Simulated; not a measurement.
The gradient vanishes at this geometry of C3H10Si (drawn as CC[SiH2]C) (point group Cs).

```xyz
14

C      0.6621     1.2805    -1.6285
C      0.0633     0.9537    -0.2494
Si    -0.0068    -0.8852     0.1185
C     -0.7421    -1.2529     1.8014
H      1.5533     1.9043    -1.5409
H     -0.0493     1.8195    -2.2567
H      0.9580     0.3863    -2.1852
H      0.6373     1.4359     0.5481
H     -0.9511     1.3549    -0.1608
H     -0.8122    -1.5591    -0.9422
H      1.3741    -1.4462     0.0377
H     -0.7712    -2.3291     1.9870
H     -1.7638    -0.8718     1.8744
H     -0.1515    -0.7909     2.5965
```
Charge 0, spin multiplicity 1.

Problem. A frequency calculation with PBE0/def2-TZVP, restricted as run follows. What does it show?

Solution. First-order saddle, 223i cm⁻¹. Harmonic wavenumbers (cm⁻¹): 223i, 84, 144, 157, 288, 449, 557, 630, 720, 755, 801, 879, 902, 956, 994, 1015, 1057, 1225, 1230, 1276, 1413, 1450, 1452, 1455, 1496, 1496, 2191, 2194, 3046, 3050, 3052, 3089, 3107, 3133, 3133, 3136. The lowest imaginary mode moves mainly H5, H6, H7. Stepping along it and relaxing lowers the energy by 10.23 kJ/mol: the bonds are kept (that point against this one: another conformation, H–C–C–Si torsions 60/180° against 0/120°), and the point group is then Cs (minimum).
